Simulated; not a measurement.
Question: Coulomb parameter of the 5d shell of neutral tungsten in the model configuration [Xe] 4f14 5d3 6s2 6p1, as a second difference U = [E(n + 0.25) + E(n - 0.25) - 2 E(n)] / (0.25)^2 with all orbitals relaxed. "Bare": the charge of the atom changes with n. "Screened": the 6p shell takes up the change at fixed total charge, which measures U(5d,5d) + U(6p,6p) - 2 U(5d,6p). Calculated with a radial shooting solver on a logarithmic mesh with Libxc functionals: scalar-relativistic Kohn-Sham, BLYP, spin-unpolarised, spherical densities, point nucleus. Estimate both.

Answer: U(bare) = 8.283 eV, U(screened by 6p) = 1.997 eV, against the Slater integral F0(5d,5d) = 12.826 eV with frozen orbitals. The step up makes a negative ion, whose loosely bound charge lowers the bare value.

Time and hardware: 5 timed runs behind this took 0.29 to 0.3 s of wall time each (median 0.29 s), on one thread (processor not recorded).
